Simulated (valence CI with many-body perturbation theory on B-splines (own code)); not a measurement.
**Isoelectronic trend, 21 electrons, Ti+ to Fm79+**

Level of theory: valence CI with perturbative core correlation (CI+MBPT): three valence electrons over a frozen Dirac-Fock core [Ar], a basis of 9 s, 9 p, 10 d, 8 f, 5 g, 3 h, 1 i functions for each j, with the one-electron correlation potential Σ1, the two-electron term Σ2, the three-electron term Σ3, Breit, model QED; selected CI, second order for the rest (own B-spline code, finite nucleus). Basis and details of the method differ along the sequence, and some ions are missing.

Excitation energies in eV above the lowest level of each ion. Labels name the leading LS component, so a column can jump where levels mix; a blank means that no level of the computed list carries the label, and where several do, the lowest of them is shown. The ionisation energies from NIST are mostly theoretical or semi-empirical. By estimate, terms of the open shell hold to 2 to 4 % up to charges of about 25 and to about 1 % beyond; near the neutral end and where shells cross, configurations can be misplaced by 0.1 to 0.6 eV.

```tsv
Ion	Lowest level	IE (eV)	IE, NIST (eV)	3d3 4F_3/2	3d3 4P_3/2	3d3 4P_1/2	3d3 4F_9/2	3d3 2H_9/2	3d3 2D_5/2	3d3 2H_11/2
Ti+	3d2.4s 4F_3/2	13.493	13.5755 ± 0.0025	0.1160	1.178	1.176	0.1539	1.544		1.556
Ni7+	3d3 4F_3/2	161.98	162 ± 2.1	0	2.998	2.965	0.4475	4.372	4.559	4.462
Se13+	3d3 4F_3/2	427.23	426 ± 3	0	4.737	4.794	1.685	7.610	7.934	7.673
Nb20+	3d3 4F_3/2	877.1	877 ± 4	0	6.934	7.617	4.966	9.730	14.11	13.32
Ag26+	3d3 4F_3/2	1382.7	1382 ± 4	0	9.861	11.48	9.733	16.17	23.08	21.47
I32+	3d3 4F_3/2	1999.9	1999 ± 4	0	15.23	17.86	28.13		37.13	34.73
Pr38+	3d3 4F_3/2	2729.8	2729 ± 4	0	24.40	27.93	47.67		57.13	55.23
Tb44+	3d3 4F_3/2	3573.6	3573 ± 4	0	38.54	42.87	76.90		86.23	85.28
Lu50+	3d3 4F_3/2	4533	4532 ± 4	0	58.94	63.97	118.3	62.45	85.65	127.5
Ir56+	3d3 4F_3/2	5609.7	5609 ± 5	0	87.04	92.71	174.9	90.76	117.8	184.8
Bi62+	3d3 2D_3/2	6805.6	6804 ± 15		124.5	130.8	250.0	128.3	159.1	260.5
Th69+	3d3 2D_3/2	8354.7	8350 ± 50		182.6	189.5		186.2	221.6	
Fm79+	3d3 2D_3/2	10863	10860 ± 140		299.0	306.9		302.0	344.3
```

Task: Does the computed ground configuration or its J change in this range?

Result: Yes, from 3d2.4s 4F_3/2 in Ti+ to 3d3 4F_3/2 in Ni7+.

Shares of the ionisation energy in eV, for some of the ions:

```csv
Ion,Σ1,Σ2,Σ3,Breit,QED
Ti+,0.315,-0.0325,-0.0283,-0.00244,-0.00203
Se13+,2.44,4.19,0.00628,-0.0755,0.0155
Ag26+,2.59,5.09,0.0367,-0.619,0.0543
Pr38+,2.62,5.65,0.0613,-1.87,0.126
Lu50+,2.66,6.04,0.0697,-4.07,0.236
Bi62+,2.74,6.32,0.0709,-7.49,0.380
Fm79+,2.94,6.62,0.0666,-15.0,0.602
```

Cost: 13 timed runs behind this took 20 s to 3.4 min of wall time each (median 39 s), on one thread of various AMD EPYC, Arm Neoverse and Intel Xeon processors. The hosts were shared with other jobs, which can slow a run.
